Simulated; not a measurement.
The numbers below are computed, except where a source is named.
The barium ion Ba3+, 53 electrons, occupied as [Kr] 4d10 5s2 5p5 (the NIST ground configuration). Code: a radial shooting solver on a logarithmic mesh with Libxc functionals. Model: scalar-relativistic Kohn-Sham, exchange-only r2SCAN, spin-polarised, spherical densities, finite nucleus; open shells are filled with parallel spins first (spin-orbit coupling, left out, can overturn this in heavy ions); meta-GGA in the generalised Kohn-Sham scheme; Fermi nuclear charge, rms radius 4.8378 fm.

Local quantities along the radius. ELF = 1/(1 + alpha^2) is the electron localisation function; alpha = (tau - tau_W)/tau_unif compares the Pauli kinetic energy density with that of the uniform gas (summed over spins). tau is taken from the large components.

r (bohr),ELF,alpha
0.002383,0.999,0.02677
0.003153,0.999,0.02986
0.004171,0.999,0.03496
0.005519,0.998,0.04347
0.007245,0.997,0.05771
0.009585,0.993,0.08477
0.01268,0.981,0.1397
0.01678,0.936,0.2621
0.0222,0.770,0.5470
0.02938,0.455,1.094
0.03887,0.321,1.454
0.05102,0.475,1.051
0.06751,0.709,0.6406
0.08932,0.725,0.6165
0.1182,0.460,1.084
0.1564,0.345,1.377
0.2069,0.643,0.7454
0.2738,0.756,0.5688
0.3593,0.401,1.223
0.4754,0.251,1.728
0.6291,0.737,0.5977
0.8323,0.685,0.6787
1.101,0.299,1.531
1.457,0.457,1.089
1.928,0.800,0.4997
2.531,0.706,0.6451
3.348,0.219,1.886
4.43,0.008,11.04
5.862,0.000,142.4

On this mesh the ELF has minima near r = 0.039, 0.14, 0.41, 1.3 bohr, which separate the shells, and maxima near 0.0010 (1.00), 0.078 (0.75), 0.27 (0.76), 0.73 (0.77), 1.9 (0.80).

Self-consistent cycle (total energy in hartree, residual of the potential): 1: -8125.660495, 8e+00; 2: -8129.743717, 4e+00; 3: -8131.336280, 6e-01; 4: -8131.436180, 1e-01; 5: -8131.439702, 1e-02; 6: -8131.440447, 2e-03; 7: -8131.440474, 3e-04; 8: -8131.440469, 2e-05; 9: -8131.440469, 5e-06.

The calculation behind this took 0.24 s (wall time) on one thread of Arm Neoverse N1. The host was shared, so the time is rough.
